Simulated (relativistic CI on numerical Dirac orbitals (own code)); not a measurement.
## Calculated levels, Th⁷⁹⁺

Calculated at this level of theory: Dirac-Coulomb-Breit CI, KLI orbitals optimised for each configuration, a model potential for QED, unscaled Slater integrals (own radial code, finite nucleus).

Configuration list (outside the closed core [Ne]): 3s, 3p, 3d, 4s, 4p, 4d, 4f, 5s, 5p, 5d, 5f, 5g, 6s, 6p, 6d, 7s, 7p. Levels of other configurations are missing.

The lowest level is 3s 2S_1/2, with 100 % of that term; Hund's rules for 3s give 2S with J = 1/2, in agreement.

| No. | Configuration | Term | J | E (eV) | % | Next component (%) | Landé g | jj configuration (%) |
| --- | --- | --- | --- | --- | --- | --- | --- | --- |
| 1 | 3s | 2S | 1/2 | 0.00 | 100 |  | 1.971 | 3s (100) |
| 2 | 3p | 2P° | 1/2 | 220.46 | 100 |  | 0.635 | 3p1/2 (100) |
| 3 | 3p | 2P° | 3/2 | 1185.93 | 100 |  | 1.312 | 3p3/2 (100) |
| 4 | 3d | 2D | 3/2 | 1423.74 | 100 |  | 0.778 | 3d3/2 (100) |
| 5 | 3d | 2D | 5/2 | 1631.86 | 100 |  | 1.180 | 3d5/2 (100) |
| 6 | 4s | 2S | 1/2 | 5287.33 | 100 |  | 1.986 | 4s (100) |
| 7 | 4p | 2P° | 1/2 | 5377.61 | 100 |  | 0.649 | 4p1/2 (100) |
| 8 | 4p | 2P° | 3/2 | 5773.01 | 100 |  | 1.322 | 4p3/2 (100) |
| 9 | 4d | 2D | 3/2 | 5863.07 | 100 |  | 0.787 | 4d3/2 (100) |
| 10 | 4d | 2D | 5/2 | 5952.96 | 100 |  | 1.189 | 4d5/2 (100) |
| 11 | 4f | 2F° | 5/2 | 5998.05 | 100 |  | 0.846 | 4f5/2 (100) |
| 12 | 4f | 2F° | 7/2 | 6037.84 | 100 |  | 1.132 | 4f7/2 (100) |
| 13 | 5s | 2S | 1/2 | 7626.92 | 100 |  | 1.992 | 5s (100) |
| 14 | 5p | 2P° | 1/2 | 7671.91 | 100 |  | 0.656 | 5p1/2 (100) |
| 15 | 5p | 2P° | 3/2 | 7870.35 | 100 |  | 1.326 | 5p3/2 (100) |
| 16 | 5d | 2D | 3/2 | 7914.35 | 100 |  | 0.792 | 5d3/2 (100) |
| 17 | 5d | 2D | 5/2 | 7960.66 | 100 |  | 1.193 | 5d5/2 (100) |
| 18 | 5f | 2F° | 5/2 | 7983.13 | 100 |  | 0.850 | 5f5/2 (100) |
| 19 | 5f | 2F° | 7/2 | 8003.60 | 100 |  | 1.136 | 5f7/2 (100) |
| 20 | 5g | 2G | 7/2 | 8006.65 | 100 |  | 0.882 | 5g7/2 (100) |
| 21 | 5g | 2G | 9/2 | 8018.73 | 100 |  | 1.104 | 5g9/2 (100) |
| 22 | 6s | 2S | 1/2 | 8860.57 | 100 |  | 1.995 | 6s (100) |
| 23 | 6p | 2P° | 1/2 | 8886.08 | 100 |  | 0.659 | 6p1/2 (100) |
| 24 | 6p | 2P° | 3/2 | 8999.26 | 100 |  | 1.329 | 6p3/2 (100) |
| 25 | 6d | 2D | 3/2 | 9024.07 | 100 |  | 0.794 | 6d3/2 (100) |
| 26 | 6d | 2D | 5/2 | 9050.89 | 100 |  | 1.195 | 6d5/2 (100) |
| 27 | 7s | 2S | 1/2 | 9588.81 | 100 |  | 1.997 | 7s (100) |
| 28 | 7p | 2P° | 1/2 | 9604.63 | 100 |  | 0.661 | 7p1/2 (100) |
| 29 | 7p | 2P° | 3/2 | 9675.12 | 100 |  | 1.330 | 7p3/2 (100) |

Energies count from the lowest computed level; ° marks odd parity. Filled j subshells are mostly left out of the jj labels.

The mean weight of the leading LS term, summed over parents, in these 29 levels is 100 %, and that of the leading jj configuration (from the same eigenvectors) 100 %.

At this charge energies of transitions that change n are usually good to better than 1 %, and those within a shell (Δn = 0) to a few per cent.

The calculation behind this took 1.4 s of wall time on one thread (processor not recorded).
